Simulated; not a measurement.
Program: an electronic-structure code.

input.yaml

```yaml
accuracy: low
crystal:
  lattice:
    - [0.0, 5.43, 5.43]
    - [5.43, 0.0, 5.43]
    - [5.43, 5.43, 0.0]
  atoms:
    - { symbol: Si, position: [0.00587497, -0.02617289, 0.00037624] }
    - { symbol: Si, position: [0.00120884, 0.14157606, 0.1705766] }
    - { symbol: Si, position: [0.01864743, -0.00020358, 0.50536089] }
    - { symbol: Si, position: [0.14457615, 0.1581316, 0.62485976] }
    - { symbol: Si, position: [-0.02396651, 0.4751694, 0.01684597] }
    - { symbol: Si, position: [0.12737475, 0.57506434, 0.1493431] }
    - { symbol: Si, position: [-0.00744163, 0.52219946, 0.52499713] }
    - { symbol: Si, position: [0.16927329, 0.56327948, 0.66720445] }
    - { symbol: Si, position: [0.40636556, 0.04165425, 0.03478726] }
    - { symbol: Si, position: [0.6651952, 0.1691939, -0.01156669] }
    - { symbol: Si, position: [0.49808597, 0.13049571, 0.37795014] }
    - { symbol: Si, position: [0.65161883, 0.02206137, 0.68769435] }
    - { symbol: Si, position: [0.49954704, 0.54365426, -0.07439207] }
    - { symbol: Si, position: [0.64595929, 0.65413576, 0.04896353] }
    - { symbol: Si, position: [0.55963581, 0.40534251, 0.49704042] }
    - { symbol: Si, position: [0.62875365, 0.79698651, 0.57930543] }
    - { symbol: Cu, position: [0.382961, 0.80293085, 0.43090932] }
total_charge: 1
basis:
  ecutwfc: 420.0
kpoints:
  mp_grid: { grid: [2, 2, 2] }
hamiltonian:
  xc: pbesol
  pseudopotentials: { kind: paw, paw: { folder: soft_1 } }
scf:
  occupations: { method: fermi_dirac, width: 0.02 }
  lower_state_search: "off"
  max_iter: 75
md:
  timestep: 3.0
  n_steps: 25
  ensemble: nvt_langevin
  temperature: 2100.0
  initial_velocities: maxwell_boltzmann
  seed: 496221
  pressure: 1.0
```

Command:

```bash
$ dft run input.yaml --threads 1 --pin off --max-ram 3072MiB --backend cpu --events-out ev --progress --plain --runs-dir out
```

What does the program answer?

The input was rejected before any iteration.

```
Error: invalid value for `md.pressure`: only applies to ensemble: npt_langevin — drop it or switch ensemble
```

Time and hardware: the PBEsol dynamics run behind this (17 atoms in its input) lasted 0.03 s of wall time on one thread of Arm Neoverse V1. The host was shared, so the time is rough. The program was a development build.
